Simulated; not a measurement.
C3H5FGe can be A, `[CH3][GeH2][C]#CF`, or B, `F[CH]1C=[CH][GeH2]1`.

Computed with an electronic-structure code on PBE0-D4/def2-TZVP structures; ΔE is electronic, products minus reactants. CCSD(T)/CBS adds triple-zeta CCSD(T) − MP2 to the extrapolated MP2 energy (def2 sets, frozen cores). DFT in def2-TZVPP. B3LYP here is the variant with VWN-RPA as its local correlation; programs differ in this. For Ge outer-core shells are correlated without core-valence functions, which leaves a few kJ/mol of doubt a bond. Scalar relativity is left out up to krypton.

A:

```xyz
10

C     0.7422   -1.3355    0.6245
Ge    0.6143    0.5769    0.2812
C    -0.9730    0.9283   -0.7033
C    -1.9809    1.1339   -1.3264
F    -3.0451    1.3539   -1.9846
H     1.6488   -1.5572    1.1891
H     0.7706   -1.8818   -0.3185
H    -0.1224   -1.6693    1.1987
H     0.5403    1.3757    1.5928
H     1.8052    1.0751   -0.5536
```

B:

```xyz
10

F    -0.307    1.674    1.423
C    -0.034    0.379    1.023
C    -1.120   -0.243    0.189
C    -0.589   -0.664   -0.966
Ge    1.161    0.094   -0.570
H     0.211   -0.197    1.919
H    -2.153   -0.346    0.522
H    -1.088   -1.230   -1.743
H     1.537    1.373   -1.334
H     2.383   -0.840   -0.463
```

Which is lower in electronic energy at CCSD(T)/CBS, and by how much? (An estimate is asked.)

The program gave: B, by 14.1 kcal/mol.

Give E(B) − E(A) in kcal/mol with ωB97M-V, LDA (SPW92), CCSD(T)/def2-TZVPP, B3LYP-D4, HF/def2-TZVPP, BLYP-D4, B2PLYP. (Estimate.)

The program gave: ωB97M-V -14.1, LDA (SPW92) -20.2, CCSD(T)/def2-TZVPP -12.2, B3LYP-D4 -12.8, HF/def2-TZVPP -8.7, BLYP-D4 -12.1, B2PLYP -11.0. None reverses the order clearly.

Does the order hold for the free energy at 298.15 K (harmonic terms from PBE0-D4)? (Estimate.)

The program gave: Yes: G(B) − G(A) = -11.2 kcal/mol.

Largest T1 diagnostic: 0.012.

From PBE to PBE0 (25 % exact exchange), in def2-TZVPP and without D4, E(B) − E(A) moves by −0.7 kcal/mol. In def2-TZVPP, CCSD(T) changes the Hartree–Fock value by −3.5 kcal/mol (the triples alone add −0.5 kcal/mol) and MP2 changes it by −1.9 kcal/mol.

Wall-clock times of runs on species here (10 atoms): BLYP-D4/def2-TZVPP single point (2 runs), 1 to 2.5 s each; PBE0-D4/def2-TZVPP single point (2 runs), 1.6 to 2.7 s each; wB97M-V/def2-TZVPP single point (2 runs), 4.9 to 10 s each; B97M-V/def2-TZVPP single point (2 runs), 3.4 to 12 s each; CCSD(T)/def2-TZVPP single point (2 runs), 46 s to 2.6 min each; PBE0-D4/def2-TZVP vibrational analysis (2 runs), 80 s to 3.3 min each. They ran on 4 threads of Arm Neoverse V2 or Intel Xeon 6975P-C (where recorded). Some hosts were shared with other jobs. The program was a development build.
